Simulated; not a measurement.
Ac+, 88 electrons, occupied as [Rn] 7s2. Method: scalar-relativistic Kohn-Sham, r2SCAN, spin-polarised, spherical densities, finite nucleus; meta-GGA in the generalised Kohn-Sham scheme; Fermi nuclear charge, rms radius 5.6697 fm; computed with a radial shooting solver on a logarithmic mesh with Libxc functionals.

X-ray form factor f0, the Fourier transform of the density (f0(0) = 88):

| sin(theta)/lambda (1/angstrom) | f0 (electrons) |
|---|---|
| 0.05 | 86.471 |
| 0.1 | 82.837 |
| 0.15 | 78.582 |
| 0.2 | 74.344 |
| 0.25 | 70.250 |
| 0.3 | 66.377 |
| 0.4 | 59.495 |
| 0.5 | 53.641 |
| 0.6 | 48.538 |
| 0.8 | 40.181 |
| 1 | 33.852 |
| 1.25 | 27.735 |
| 1.5 | 22.935 |
| 2 | 16.778 |

The run behind this needed 0.31 s of wall time on one thread (processor not recorded).
